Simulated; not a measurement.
All-electron atom: Md4+ in [Rn] 5f10 7p1 (not the ground configuration).

Method: scalar-relativistic Kohn-Sham, LDA (Slater exchange, Perdew-Wang correlation), spin-polarised, spherical densities, finite nucleus; open shells are filled with parallel spins first (spin-orbit coupling, left out, can overturn this in heavy ions); Fermi nuclear charge, rms radius 5.89 fm (estimated from 0.836 A^(1/3) + 0.57 fm); computed with a radial shooting solver on a logarithmic mesh with Libxc functionals.

Energy parts (hartree):
total: -35586.9914
kinetic: 43709.0993
electron-nucleus: -91621.1917
Hartree: 12866.8302
exchange-correlation: -541.7293

Orbitals (lengths in bohr, moments of r in powers of bohr; r(max) is where P^2 peaks):
1s up: occ. 1; eigenvalue (hartree) -5371.458; r(max) 0.006782
1s down: occ. 1; eigenvalue (hartree) -5371.457; r(max) 0.006782
2s up: occ. 1; eigenvalue (hartree) -1044.091; r(max) 0.04157
2s down: occ. 1; eigenvalue (hartree) -1044.089; r(max) 0.04157
2p up: occ. 3; eigenvalue (hartree) -836.1685; r(max) 0.03661
2p down: occ. 3; eigenvalue (hartree) -836.1665; r(max) 0.03661
3s up: occ. 1; eigenvalue (hartree) -272.8617; r(max) 0.1185
3s down: occ. 1; eigenvalue (hartree) -272.8372; r(max) 0.1185
3p up: occ. 3; eigenvalue (hartree) -216.3473; r(max) 0.1237
3p down: occ. 3; eigenvalue (hartree) -216.3215; r(max) 0.1237
3d up: occ. 5; eigenvalue (hartree) -174.1362; r(max) 0.1016
3d down: occ. 5; eigenvalue (hartree) -174.1149; r(max) 0.1016
4s up: occ. 1; eigenvalue (hartree) -74.69133; r(max) 0.2627
4s down: occ. 1; eigenvalue (hartree) -74.67313; r(max) 0.2628
4p up: occ. 3; eigenvalue (hartree) -56.29846; r(max) 0.2856
4p down: occ. 3; eigenvalue (hartree) -56.28145; r(max) 0.2856
4d up: occ. 5; eigenvalue (hartree) -40.22748; r(max) 0.2880
4d down: occ. 5; eigenvalue (hartree) -40.20870; r(max) 0.2880
4f up: occ. 7; eigenvalue (hartree) -24.07295; r(max) 0.2455
4f down: occ. 7; eigenvalue (hartree) -24.04721; r(max) 0.2456
5s up: occ. 1; eigenvalue (hartree) -18.95883; r(max) 0.5329
5s down: occ. 1; eigenvalue (hartree) -18.88532; r(max) 0.5325
5p up: occ. 3; eigenvalue (hartree) -13.00975; r(max) 0.5977
5p down: occ. 3; eigenvalue (hartree) -12.92093; r(max) 0.5971
5d up: occ. 5; eigenvalue (hartree) -7.44865; r(max) 0.6647
5d down: occ. 5; eigenvalue (hartree) -7.35054; r(max) 0.6638
6s up: occ. 1; eigenvalue (hartree) -4.30747; r(max) 1.098
6s down: occ. 1; eigenvalue (hartree) -4.22797; r(max) 1.100
6p up: occ. 3; eigenvalue (hartree) -2.80577; r(max) 1.314
6p down: occ. 3; eigenvalue (hartree) -2.74710; r(max) 1.320
5f up: occ. 7; eigenvalue (hartree) -2.32736; r(max) 0.7885
5f down: occ. 3; eigenvalue (hartree) -2.23313; r(max) 0.7882
7p up: occ. 1; eigenvalue (hartree) -1.06458; r(max) 3.009
7p down: occ. 0; eigenvalue (hartree) -1.01692; r(max) 3.019

The highest occupied level is 7p up at -28.969 eV. Spin moment in Bohr magnetons: 5. The electron density at the nucleus is 1.489e+07 e/bohr^3 (large components only).

Timing: the calculation behind this took 0.34 s of wall time on one thread (processor not recorded).
